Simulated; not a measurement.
Values are calculated unless marked as measured or tabulated.
Task: All-electron atom: Md in [Rn] 5f13 7s2. Level of theory: Dirac Kohn-Sham, OLYP, spin-unpolarised, spherical densities, finite nucleus; open shells are shared between the two j in proportion to 2j + 1; Fermi nuclear charge, rms radius 5.89 fm (estimated from 0.836 A^(1/3) + 0.57 fm) (a radial shooting solver on a logarithmic mesh with Libxc functionals). Some entries of the table are withheld. Estimate them.

| orbital | occ. | eigenvalue (hartree) | <1/r> (bohr^-1) |
|---|---|---|---|
| 1s1/2 | 2 | -5356.219 | 146.4 |
| 2s1/2 | 2 | -1038.112 | 37.89 |
| 2p1/2 | 2 | -1006.042 | 37.98 |
| 2p3/2 | 4 | -779.7952 | 25.42 |
| 3s1/2 | 2 | -269.5956 | 13.61 |
| 3p1/2 | 2 | -254.5338 | 13.55 |
| 3p3/2 | 4 | -201.1298 | 10.21 |
| 3d3/2 | 4 | (1) | 10.11 |
| 3d5/2 | 6 | (2) | 9.512 |
| 4s1/2 | 2 | -72.18368 | 5.842 |
| 4p1/2 | 2 | -65.12101 | 5.740 |
| 4p3/2 | 4 | -50.54571 | 4.595 |
| 4d3/2 | 4 | -39.40462 | (3) |
| 4d5/2 | 6 | -36.82898 | (4) |
| 4f5/2 | 6 | -22.13172 | 3.977 |
| 4f7/2 | 8 | -21.41103 | 3.898 |
| 5s1/2 | 2 | -16.59812 | (5) |
| 5p1/2 | 2 | -13.65109 | 2.549 |
| 5p3/2 | 4 | -9.83685 | 2.107 |
| 5d3/2 | 4 | (6) | 1.888 |
| 5d5/2 | 6 | (7) | 1.801 |
| 6s1/2 | 2 | -2.26083 | 1.098 |
| 6p1/2 | 2 | -1.38206 | 0.9733 |
| 6p3/2 | 4 | -0.80664 | 0.7752 |
| 5f5/2 | 5.57143 | -0.24476 | 1.271 |
| 5f7/2 | 7.42857 | -0.16535 | 1.224 |
| 7s1/2 | 2 | -0.13726 | 0.3244 |
| 7p1/2 | 0 | -0.04098 | 0.2099 |
| 6d3/2 | 0 | -0.01526 | 0.3254 |

Result: 
(1) 3d3/2 eigenvalue (hartree): -177.4430
(2) 3d5/2 eigenvalue (hartree): -167.2513
(3) 4d3/2 <1/r> (bohr^-1): 4.424
(4) 4d5/2 <1/r> (bohr^-1): 4.212
(5) 5s1/2 <1/r> (bohr^-1): 2.659
(6) 5d3/2 eigenvalue (hartree): -5.52540
(7) 5d5/2 eigenvalue (hartree): -4.96307

Time and hardware: the run behind this took 0.23 s of wall time on one thread (processor not recorded).
